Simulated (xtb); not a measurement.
hexamethyldisilane (C6H18Si2), singlet, geometry from GFN2-xTB. Base run: GFN1-xTB (xtb).

Input for xtb:
```
$ xtb mol.xyz --gfn 1 --chrg 0 --uhf 0 --json

# file mol.xyz
26

C     -1.85250354    -0.75341260    -1.64491509
Si    -1.15751455    -0.19252911     0.04867828
C     -2.11542853     1.38464731     0.55933844
C     -1.59427803    -1.55639574     1.31949060
Si     1.15751455     0.19252911    -0.04867828
C      1.85250354     0.75341260     1.64491509
C      1.59427803     1.55639574    -1.31949060
C      2.11542853    -1.38464731    -0.55933844
H     -1.38122298    -1.67339640    -1.97770833
H     -1.67730056    -0.00252223    -2.40956825
H     -2.92336754    -0.93233716    -1.60300705
H     -3.18676964     1.20960247     0.60524631
H     -1.80050263     1.73611210     1.53735739
H     -1.94720648     2.19230528    -0.14678963
H     -2.66467346    -1.73677739     1.36677783
H     -1.11614133    -2.49769952     1.06540523
H     -1.26551507    -1.28301853     2.31769233
H      2.92336754     0.93233716     1.60300705
H      1.38122298     1.67339640     1.97770833
H      1.67730056     0.00252223     2.40956825
H      1.26551507     1.28301853    -2.31769233
H      1.11614133     2.49769952    -1.06540523
H      2.66467346     1.73677739    -1.36677783
H      1.80050263    -1.73611210    -1.53735739
H      1.94720648    -2.19230528     0.14678963
H      3.18676964    -1.20960247    -0.60524631
```

Variants of this job, named by their change:

```csv
change,ΔE vs base (kcal/mol),SCF cycles
base,0.000,8
charge = 1; multiplicity = 4,422.5,9
charge = 0; multiplicity = 5,247.7,9
charge = 2; multiplicity = 1,683.7,11
charge = 0; multiplicity = 3,109.9,9
charge = -1; multiplicity = 2,-83.9,9
charge = 1; multiplicity = 2,293.0,10
```

All states are at the same geometry, so the differences are vertical. In GFN-xTB differences between charges lack an empirical shift and aren't ionisation energies, and spin states lack spin polarisation.
